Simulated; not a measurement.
`BN=CSC` + `CCO` → `B/N=C\OCC` + CH₃SH  (substitution at a C–S bond)

Gas-phase electronic energies from the program, PBE0-D4/def2-TZVP geometries. CCSD(T)/CBS is the MP2 limit (def2-TZVPP, def2-QZVPP) plus CCSD(T) − MP2 in def2-TZVPP, frozen cores. This one scheme is used for every species. DFT in def2-TZVPP. B3LYP here is the variant with VWN-RPA as its local correlation; programs differ in this. Each species was taken in one conformer, which may not be the lowest.

```json
{"level": "B3LYP-D4", "ΔE (kcal/mol)": "3.2", "difference from CCSD(T)/CBS": "-0.7"}
{"level": "ωB97X-V", "ΔE (kcal/mol)": "1.5", "difference from CCSD(T)/CBS": "-2.4"}
{"level": "ωB97M-V", "ΔE (kcal/mol)": "2.3", "difference from CCSD(T)/CBS": "-1.6"}
{"level": "B2PLYP", "ΔE (kcal/mol)": "2.7", "difference from CCSD(T)/CBS": "-1.2"}
{"level": "r2SCAN", "ΔE (kcal/mol)": "3.6", "difference from CCSD(T)/CBS": "-0.3"}
{"level": "SCS-MP2/def2-TZVPP", "ΔE (kcal/mol)": "2.9", "difference from CCSD(T)/CBS": "-1.0"}
{"level": "CCSD/def2-TZVPP", "ΔE (kcal/mol)": "1.9", "difference from CCSD(T)/CBS": "-2.0"}
{"level": "CCSD(T)/def2-TZVPP", "ΔE (kcal/mol)": "2.8", "difference from CCSD(T)/CBS": "-1.1"}
{"level": "SCS-MP2/def2-QZVPP", "ΔE (kcal/mol)": "3.5", "difference from CCSD(T)/CBS": "-0.4"}
{"level": "HF/CBS(def2)", "ΔE (kcal/mol)": "-2.2", "difference from CCSD(T)/CBS": "-6.1"}
{"level": "CCSD(T)/CBS", "ΔE (kcal/mol)": "3.9", "difference from CCSD(T)/CBS": "0"}
```

Largest T1 diagnostic among the species: 0.015.

From PBE to PBE0 (25 % exact exchange), in def2-TZVPP and without D4, ΔE moves by −0.9 kcal/mol. The D4 term adds +1.4 kcal/mol with B3LYP and +0.7 kcal/mol with PBE0; it sums over pairs of atoms, weighted by their polarisabilities, and B3LYP, whose exchange is more repulsive, gets the larger term. In def2-TZVPP, CCSD(T) changes the Hartree–Fock value by +5.0 kcal/mol (the triples alone add +0.9 kcal/mol) and MP2 changes it by +6.6 kcal/mol.

CCSD(T)/CBS has its own doubt, a few kJ/mol and more with outer-core shells, so smaller differences from it don't rank the levels.

Wall times of runs on species here (6 to 14 atoms): PBE0-D4/def2-TZVPP single point (4 runs), 0.35 to 3.5 s each on 2 to 4 threads; B3LYP-D4/def2-TZVPP single point (4 runs), 0.5 to 6 s each on 2 to 4 threads; wB97M-V/def2-TZVPP single point (4 runs), 1.1 to 12 s each on 2 to 4 threads; CCSD(T)/def2-QZVPP single point, 14 s on 4 threads; MP2/def2-QZVPP single point (3 runs), 15 to 38 s each on 2 to 4 threads; CCSD(T)/def2-TZVPP single point (4 runs), 1.4 s to 9.7 min each on 2 to 4 threads. They ran on various Arm Neoverse and Intel Xeon processors (where recorded). Some hosts were shared, and the program was a development build.
